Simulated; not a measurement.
Input (CCSD(T)/aug-cc-pVDZ):

Input:
```yaml
crystal:
  periodic: [false, false, false]
  atoms:
    - {symbol: C, position_ang: [2.37587902, -0.70734056, -0.10090628]}
    - {symbol: C, position_ang: [1.25254777, 0.31335008, -0.00153415]}
    - {symbol: N, position_ang: [-0.04232483, -0.30645435, -0.02222167]}
    - {symbol: C, position_ang: [-1.12143045, 0.63600923, 0.07037425]}
    - {symbol: C, position_ang: [-2.48010887, -0.04733917, 0.04618282]}
    - {symbol: H, position_ang: [2.32764112, -1.41017484, 0.73177399]}
    - {symbol: H, position_ang: [2.29236723, -1.27778516, -1.02679941]}
    - {symbol: H, position_ang: [3.35101086, -0.21675785, -0.08353344]}
    - {symbol: H, position_ang: [1.32330339, 1.04296036, -0.82557443]}
    - {symbol: H, position_ang: [1.35829513, 0.91162963, 0.91893257]}
    - {symbol: H, position_ang: [-1.00891641, 1.23336909, 0.99063600]}
    - {symbol: H, position_ang: [-1.04390815, 1.36469982, -0.75387100]}
    - {symbol: H, position_ang: [-2.57163872, -0.74428943, 0.88017440]}
    - {symbol: H, position_ang: [-2.60691261, -0.61189974, -0.87839899]}
    - {symbol: H, position_ang: [-3.28629282, 0.68535101, 0.11751215]}
basis:
  gaussian:
    orbitals: aug-cc-pVDZ
magnetization: {spin_polarized: true, initial_magnetization: 1}
correlation: {method: ccsd_t, electrons: outside_noble_gas}
output: {forces: true}
```

End of the output:

```
cycle   3  -22.14221933 eV  change   -4.4e-3 eV  update   4.5e-3
cycle   4  -22.14338899 eV  change   -1.2e-3 eV  update   1.5e-3
cycle   5  -22.14370803 eV  change   -3.2e-4 eV  update   6.7e-4
cycle   6  -22.14393781 eV  change   -2.3e-4 eV  update   2.6e-4
cycle   7  -22.14405341 eV  change   -1.2e-4 eV  update   1.1e-4
cycle   8  -22.14412418 eV  change   -7.1e-5 eV  update   4.2e-5
cycle   9  -22.14414199 eV  change   -1.8e-5 eV  update   1.7e-5
cycle  10  -22.14414232 eV  change   -3.3e-7 eV  update   6.6e-6
cycle  11  -22.14414202 eV  change    3.1e-7 eV  update   2.5e-6
cycle  12  -22.14414251 eV  change   -4.9e-7 eV  update   9.9e-7
perturbative correction -0.72147844 eV, -0.0265138435 hartree
the calculation of the forces begins
0.66 GiB of device memory are held for the factors and their scratch space
Total energy: -5784.33914168 eV, -212.5705426908 hartree
Atom 0 at     2.375879    -0.707341    -0.100906 Å, force    -0.077033     0.018535     0.002941 eV/Å
Atom 1 at     1.252548     0.313350    -0.001534 Å, force     0.248886     0.189195     0.009251 eV/Å
Atom 2 at    -0.042325    -0.306454    -0.022222 Å, force    -0.122201    -0.884802    -0.064159 eV/Å
Atom 3 at    -1.121430     0.636009     0.070374 Å, force    -0.188417     0.248631     0.022497 eV/Å
Atom 4 at    -2.480109    -0.047339     0.046183 Å, force     0.079220    -0.002702    -0.001792 eV/Å
Atom 5 at     2.327641    -1.410175     0.731774 Å, force    -0.028748    -0.301488     0.377773 eV/Å
Atom 6 at     2.292367    -1.277785    -1.026799 Å, force    -0.044694    -0.241641    -0.417188 eV/Å
Atom 7 at     3.351011    -0.216758    -0.083533 Å, force     0.419095     0.232534     0.009099 eV/Å
Atom 8 at     1.323303     1.042960    -0.825574 Å, force     0.006534     0.266291    -0.334533 eV/Å
Atom 9 at     1.358295     0.911630     0.918933 Å, force     0.020667     0.213245     0.370088 eV/Å
Atom 10 at    -1.008916     1.233369     0.990636 Å, force     0.058976     0.208039     0.368928 eV/Å
Atom 11 at    -1.043908     1.364700    -0.753871 Å, force     0.044843     0.261084    -0.335694 eV/Å
Atom 12 at    -2.571639    -0.744289     0.880174 Å, force    -0.030290    -0.301279     0.377820 eV/Å
Atom 13 at    -2.606913    -0.611900    -0.878399 Å, force    -0.046235    -0.241432    -0.417141 eV/Å
Atom 14 at    -3.286293     0.685351     0.117512 Å, force    -0.340603     0.335788     0.032111 eV/Å
Dipole moment:     0.044244     0.320348     0.023229 e Å
```

It need not be the lowest isomer of its formula.
